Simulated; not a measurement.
Compare A (`[OH][GeH2][C]1=CN1`) with its isomer B (`NC#C[O][GeH3]`).

Gas-phase electronic energies from the program, PBE0-D4/def2-TZVP geometries. CBS: MP2 limit from def2 TZ/QZ plus the TZ coupled-cluster correction, frozen cores. Functionals use def2-TZVPP. B3LYP here is the variant with VWN-RPA as its local correlation; programs differ in this. For Ge outer-core shells are correlated without core-valence functions, which leaves a few kJ/mol of doubt a bond. Scalar relativity is left out up to krypton. One conformer a species, not always the lowest.

Task: Which isomer does CCSD(T)/CBS put lower? Give the gap. (An estimate is asked.)

Result: the program gave: B, by 9.5 kcal/mol.

Task: Give E(B) − E(A) in kcal/mol with CCSD/def2-TZVPP, MP2/def2-TZVPP, CCSD(T)/def2-TZVPP, B3LYP-D4, PBE0-D4, B3LYP, PBE-D4. (Best estimate.)

Result: The calculation gave: CCSD/def2-TZVPP -11.4, MP2/def2-TZVPP -9.6, CCSD(T)/def2-TZVPP -9.9, B3LYP-D4 -16.1, PBE0-D4 -13.2, B3LYP -16.8, PBE-D4 -12.7. None reverses the order clearly.

Largest T1 diagnostic: 0.013.

In def2-TZVPP, CCSD(T) changes the Hartree–Fock value by +10.3 kcal/mol (the triples alone add +1.4 kcal/mol) and MP2 changes it by +10.6 kcal/mol.

Wall times of runs on species here (10 atoms): PBE-D4/def2-TZVPP single point (2 runs), 2.1 to 2.5 s each; CCSD(T)/def2-TZVPP single point (2 runs), 2.8 to 3.6 min each. They ran on 4 threads of Arm Neoverse V1 or Arm Neoverse V2. The hosts were shared, and the program was a development build.
